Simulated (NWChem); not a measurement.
System meant: AlH2OF3; SMILES of its parts O.[F][Al]([F])[F]

Input file for NWChem:

```
start job
memory heap 200 mb stack 900 mb global 1100 mb
geometry units angstroms noautoz
  Al     0.175010    -0.055908    -0.183671
  F      1.790553    -0.423295    -0.156243
  F     -0.899134    -1.306175    -0.436704
  F     -0.266100     1.462765    -0.712410
  O     -0.367221     0.251234     1.662677
  H     -0.721550     1.148009     1.759550
  H     -1.068128    -0.370644     1.910050
end
basis spherical
  Al library def2-svp
  F library def2-svp
  O library def2-svp
  H library def2-svp
end
dft
  xc b3lyp
  iterations 4
  mulliken
end
task dft energy
```

End of the output:

```
    Atom       Charge   Shell Charges
 -----------   ------   -------------------------------------------------------
    1 Al  13    12.62   2.00  1.92  0.42  0.14  5.81  0.93  0.54  0.86
    2 F    9     9.23   1.98  1.01  0.77  3.23  2.25  0.00
    3 F    9     9.25   1.98  1.01  0.77  3.23  2.26  0.00
    4 F    9     9.25   1.98  1.01  0.77  3.23  2.26  0.00
    5 O    8     7.91   1.97  0.83  0.54  2.71  1.84  0.02
    6 H    1     0.87   0.54  0.16  0.17
    7 H    1     0.87   0.54  0.16  0.17

 center of mass
 --------------
 x =   0.00022619 y =  -0.08230021 z =  -0.07162876

 moments of inertia (a.u.)
 ------------------
         526.900176371556          -0.000000000000          -0.000000000000
          -0.000000000000         502.500171208295          -0.000000000000
          -0.000000000000          -0.000000000000         585.724805396230

     Multipole analysis of the density
     ---------------------------------

     L   x y z        total         alpha         beta         nuclear
     -   - - -        -----         -----         ----         -------
     0   0 0 0     -0.000000    -25.000000    -25.000000     50.000000

     1   1 0 0     -0.003243     -0.001622     -0.001622     -0.000000
     1   0 1 0      1.700210      0.850105      0.850105     -0.000000
     1   0 0 1      1.165276      0.582638      0.582638      0.000000

     2   2 0 0    -26.263720    -80.752742    -80.752742    135.241763
     2   1 1 0     -0.017161      0.005727      0.005727     -0.028615
     2   1 0 1     -0.012363      0.006028      0.006028     -0.024419
     2   0 2 0    -21.047611    -88.749739    -88.749739    156.451867
     2   0 1 1      5.875195     -2.090613     -2.090613     10.056421
     2   0 0 2    -22.946356    -68.409040    -68.409040    113.871725

 ------------------------------------------------------------------------
 dft energy failed                                                                                  0
 ------------------------------------------------------------------------
 ------------------------------------------------------------------------
  current input line :
    23: task dft energy
 ------------------------------------------------------------------------
 ------------------------------------------------------------------------
 This type of error is most commonly associated with calculations not reaching convergence criteria
 ------------------------------------------------------------------------
 For more information see the NWChem manual at https://nwchemgit.github.io

0:dft energy failed:Received an Error in Communication
```

Q: What is wrong, and how is it mended?

A: The run did not converge; its last values are not results. Cause: the SCF was allowed too few iterations. This input runs:
```
start job
memory heap 200 mb stack 900 mb global 1100 mb
geometry units angstroms noautoz
  Al     0.175010    -0.055908    -0.183671
  F      1.790553    -0.423295    -0.156243
  F     -0.899134    -1.306175    -0.436704
  F     -0.266100     1.462765    -0.712410
  O     -0.367221     0.251234     1.662677
  H     -0.721550     1.148009     1.759550
  H     -1.068128    -0.370644     1.910050
end
basis spherical
  * library def2-svp
end
dft
  xc b3lyp
  iterations 150
  mulliken
end
task dft energy
```
It converges to -618.29525 Ha (B3LYP/def2-SVP).
